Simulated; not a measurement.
P III, 13 electrons, occupied as [He] 2s2 2p5.75 3s2 3p1 4f0.25 (fractional occupations, a model configuration). All-electron calculation, non-relativistic Kohn-Sham, BP86, spin-polarised, spherical densities, point nucleus; open shells are filled with parallel spins first. Program: a radial shooting solver on a logarithmic mesh with Libxc functionals.

Normalised radial functions P(r) = r R(r), r in bohr:

```
   r/bohr * 2s down (the largest magnitude, 1.43, reaches the edge; | marks zero)
  0.01345                             |     *
  0.02038                             |        *
  0.03115                             |          *
  0.04722                             |            *
  0.07157                             |           *
   0.1085                             |      *
   0.1658                        *    |
   0.2513           *                 |
    0.381  *                          |
   0.5775     *                       |
   0.8825                 *           |
    1.338                          *  |
    2.028                             *
    3.074                             *
     4.66                             *
    7.121                             *
    10.79                             *
    16.36                             *
```

2s down: eigenvalue -203.99 eV, 1 radial node at r = 0.142 bohr, <r> = 0.518 bohr, 90 % of the charge inside 0.812 bohr.

The run behind this needed 0.15 s on one thread (processor not recorded).
